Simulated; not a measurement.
Reaction (formal exchange of groups at the Al–C bond): `N=[CH][AlH][NH2]` + `CCC` → `C[CH](C)[AlH][NH2]` + `C=N`

Computed with an electronic-structure code on PBE0-D4/def2-TZVP structures; ΔE is electronic, products minus reactants. CCSD(T)/CBS adds triple-zeta CCSD(T) − MP2 to the extrapolated MP2 energy (def2 sets, frozen cores). This one scheme is used for every species. DFT in def2-TZVPP. B3LYP here is the variant with VWN-RPA as its local correlation; programs differ in this. HSE06 is defined as in plane-wave codes. One conformer a species, not always the lowest.

```
             level  ΔE (kJ/mol)  difference from CCSD(T)/CBS
       LDA (SPW92)         11.8                         -3.6
            PBE-D4         13.6                         -1.8
         revPBE-D4         13.0                         -2.4
           BLYP-D4         16.2                          0.8
         r2SCAN-D4         15.0                         -0.4
            B97M-V         17.6                          2.2
           PBE0-D4         13.6                         -1.8
          B3LYP-D4         16.2                          0.8
        r2SCANh-D4         14.8                         -0.6
        r2SCAN0-D4         14.6                         -0.8
          HSE06-D4         13.7                         -1.7
          BHLYP-D4         16.8                          1.4
           ωB97X-V         15.8                          0.4
           ωB97M-V         14.6                         -0.8
            B2PLYP         19.4                          4.0
          PBE-QIDH         15.2                         -0.2
               PBE         17.7                          2.3
            revPBE         20.5                          5.1
              BLYP         23.9                          8.5
            r2SCAN         16.3                          0.9
              PBE0         17.3                          1.9
           r2SCANh         16.2                          0.8
           r2SCAN0         16.2                          0.8
             HSE06         17.3                          1.9
             BHLYP         22.3                          6.9
         CAM-B3LYP         21.0                          5.6
           LC-ωPBE         16.7                          1.3
RPA@PBE/def2-TZVPP         15.6                          0.2
       HF/def2-SVP         25.3                          9.9
      MP2/def2-SVP         15.1                         -0.3
     CCSD/def2-SVP         17.4                          2.0
  CCSD(T)/def2-SVP         16.5                          1.1
     HF/def2-TZVPP         26.0                         10.6
SCS-MP2/def2-TZVPP         16.0                          0.6
   CCSD/def2-TZVPP         16.4                          1.0
CCSD(T)/def2-TZVPP         15.0                         -0.4
     HF/def2-QZVPP         26.2                         10.8
SCS-MP2/def2-QZVPP         16.4                          1.0
      HF/CBS(def2)         26.2                         10.8
     MP2/CBS(def2)         13.3                         -2.1
       CCSD(T)/CBS         15.4                            0
```

Largest T1 diagnostic among the species: 0.012.

In def2-TZVPP, CCSD(T) changes the Hartree–Fock value by −11.0 kJ/mol (the triples alone add −1.4 kJ/mol) and MP2 changes it by −13.1 kJ/mol. The D4 term adds −6.3 kJ/mol with B3LYP and −3.7 kJ/mol with PBE0; it sums over pairs of atoms, weighted by their polarisabilities, and B3LYP, whose exchange is more repulsive, gets the larger term.

CCSD(T)/CBS has its own doubt, a few kJ/mol and more with outer-core shells, so smaller differences from it don't rank the levels.

Wall-clock times of runs on species here (5 to 15 atoms): revPBE-D4/def2-TZVPP single point (4 runs), 1.1 to 6 s each on 2 threads, plus one NVIDIA H100 GPU for one of the runs; PBE-D4/def2-TZVPP single point (4 runs), 1.2 to 7 s each on 2 threads, plus one NVIDIA H100 GPU for one of the runs; r2SCAN0-D4/def2-TZVPP single point (4 runs), 2 to 10 s each on 2 threads, plus one NVIDIA H100 GPU for one of the runs; wB97X-V/def2-TZVPP single point (4 runs), 3 to 13 s each on 2 threads, plus one NVIDIA H100 GPU for one of the runs; PBE0-D4/def2-TZVP relaxation (4 runs), 8.5 to 37 s each on 2 threads, plus one NVIDIA H100 GPU for one of the runs; PBE0-D4/def2-TZVP vibrational analysis (4 runs), 11 s to 3.3 min each on 2 threads, plus one NVIDIA H100 GPU for one of the runs. They ran on AMD EPYC 7R13 or Arm Neoverse V2 (where recorded). Some hosts and some GPUs were shared, and the program was a development build.
